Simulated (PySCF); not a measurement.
## Frontier orbitals and the lowest excitations

Species: C₆H₄F₄.
Numbering: `[F:1][C:2]1=[CH:3][CH2:4][C@@H:5]1[C:6]([F:7])=[C:8]([F:9])[F:10]` (hydrogens: H11 on C3; H12, H13 on C4; H14 on C5)

Computed with PySCF 2.14.0, density-fitted response routines, TDDFT CAM-B3LYP/def2-SVPD, vertical, gas phase, core orbitals frozen in the response. One conformer (not necessarily the lowest) at the PBE0-D3(BJ)/def2-SVP geometry, without solvent, vibrations or thermal averaging. Torsions of this conformer, `[F:1][C:2]1=[CH:3][CH2:4][C@@H:5]1[C:6]([F:7])=[C:8]([F:9])[F:10]`: C4–C5–C6–F7 -51°.

Kohn–Sham orbitals with the atoms that hold most of them (Löwdin shares over 4%, at most four atoms; ? is withheld):

| orbital | ε (eV) | atoms |
| --- | --- | --- |
| LUMO+2 | 1.46 | C2 21%, C3 17%, C8 12%, F1 10% |
| LUMO+1 | 1.18 | C8 19%, C6 14%, C3 12%, C2 10% |
| LUMO | ? | ? |
| HOMO | -8.75 | C6 24%, C8 22%, F7 8%, F9 8% |
| HOMO-1 | -8.99 | ? |
| HOMO-2 | -11.74 | C3 21%, C5 20%, C4 14%, C2 12% |
| HOMO-3 | -12.25 | C5 29%, C4 23%, F1 15%, F7 8% |

**Question.** Give the leading atoms of the LUMO.

**Answer.** C8 (bonded to C and 2 F) 22%; C2 (bonded to 2 C and F) 11%; C3 (bonded to 2 C and H) 10%; C6 (bonded to 2 C and F) 9%.

**Question.** Give the leading atoms of the HOMO-1.

**Answer.** C3 (bonded to 2 C and H) 26%; C2 (bonded to 2 C and F) 23%; F1 (bonded to C) 10%; C4 (bonded to 2 C and 2 H) 8%. By element: carbon 58% or more, fluorine 10% or more.

**Question.** What is the LUMO energy, and the HOMO–LUMO gap?

**Answer.** ε(LUMO) = 0.92 eV; the gap is 9.66 eV (0.3551 hartree).

**Question.** How does S1 compare with the orbital gap of 9.66 eV?

**Answer.** S1 is at 6.49 eV (f = 0.0080), 3.17 eV below the gap, made of HOMO→LUMO (78%). Without the coupling terms of the response equations the lowest excitation would equal the gap.

Next come S2 at 7.02 eV (f 0.142), HOMO-1→LUMO (58%), HOMO→LUMO+3 (8%); S3 at 7.12 eV (f 0.098), HOMO→LUMO+1 (56%), HOMO→LUMO+2 (9%), HOMO-1→LUMO (8%); S4 at 7.24 eV (f 0.0090), HOMO→LUMO+2 (31%), HOMO-1→LUMO+1 (30%); S5 at 7.35 eV (f 0.081), HOMO-1→LUMO+2 (30%), HOMO→LUMO+3 (20%), HOMO→LUMO+2 (12%).

The run took 64 s of wall time on one thread, Arm Neoverse V2 (aarch64), shared host with 96 logical CPUs at a one-minute load of 36, and the process peaked at 1.2 GiB of memory.
